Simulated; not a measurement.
Two isomers of C2H7NOSi: A = `C=NCO[SiH3]`, B = `N/C([SiH3])=C\O`.

Program: an electronic-structure code. Geometries: PBE0-D4/def2-TZVP. ΔE: electronic, gas phase. CCSD(T)/CBS is the MP2 limit (def2-TZVPP, def2-QZVPP) plus CCSD(T) − MP2 in def2-TZVPP, frozen cores. Functionals use def2-TZVPP. B3LYP here is the variant with VWN-RPA as its local correlation; programs differ in this. Each species was taken in one conformer, which may not be the lowest.

A:

```xyz
12

C     0.1752    2.3189    0.2055
N     1.1032    1.5089    0.4655
C     0.8905    0.1108    0.2947
O    -0.3947   -0.2313   -0.1680
Si   -0.8975   -1.7786   -0.4066
H    -0.8099    2.0111   -0.1522
H     0.3638    3.3823    0.3449
H     1.0837   -0.3654    1.2656
H     1.6539   -0.2475   -0.4089
H    -0.8130   -2.5594    0.8585
H    -0.0541   -2.4565   -1.4295
H    -2.3010   -1.6932   -0.8694
```

B:

```xyz
12

N     1.3691    0.3656   -0.5121
C     0.0483    0.1235    0.0232
Si   -0.8359   -1.4887   -0.1594
C    -0.4839    1.1752    0.6676
O     0.1528    2.3394    0.8003
H     1.3927    0.2505   -1.5184
H     2.0542   -0.2708   -0.1221
H    -2.1669   -1.4099    0.5002
H    -0.0503   -2.6005    0.4495
H    -1.0195   -1.8370   -1.5978
H    -1.4657    1.1595    1.1268
H     1.0051    2.1931    0.3421
```

(1) Which isomer does CCSD(T)/CBS put lower? Give the gap. (Estimate.)

(2) Give E(B) − E(A) in kcal/mol with HF/def2-TZVPP, MP2/def2-TZVPP, r2SCAN-D4, ωB97M-V, CCSD(T)/def2-TZVPP, B3LYP-D4, CCSD/def2-TZVPP. (An estimate is asked.)

Largest T1 diagnostic: 0.013.

## Answers

(1) The program gave: A, by 12.0 kcal/mol.

(2) Computed: HF/def2-TZVPP 19.7, MP2/def2-TZVPP 12.0, r2SCAN-D4 10.0, ωB97M-V 11.2, CCSD(T)/def2-TZVPP 13.1, B3LYP-D4 12.2, CCSD/def2-TZVPP 14.2. None reverses the order clearly.

From PBE to PBE0 (25 % exact exchange), in def2-TZVPP and without D4, E(B) − E(A) moves by +1.1 kcal/mol. In def2-TZVPP, CCSD(T) changes the Hartree–Fock value by −6.6 kcal/mol (the triples alone add −1.1 kcal/mol) and MP2 changes it by −7.7 kcal/mol.

Wall times of runs on species here (12 atoms): PBE0-D4/def2-TZVPP single point (2 runs), 2.2 to 3.1 s each; B3LYP-D4/def2-TZVPP single point (2 runs), 3.6 to 4.8 s each; r2SCAN-D4/def2-TZVPP single point (2 runs), 3.9 to 4.8 s each; MP2/def2-QZVPP single point (2 runs), 22 to 28 s each; PBE0-D4/def2-TZVP relaxation (2 runs), 29 to 39 s each; CCSD(T)/def2-TZVPP single point (2 runs), 2.4 to 3.2 min each. They ran on 4 threads of Arm Neoverse V1 or Arm Neoverse V2. The hosts were shared, so the times are rough. The program was a development build.
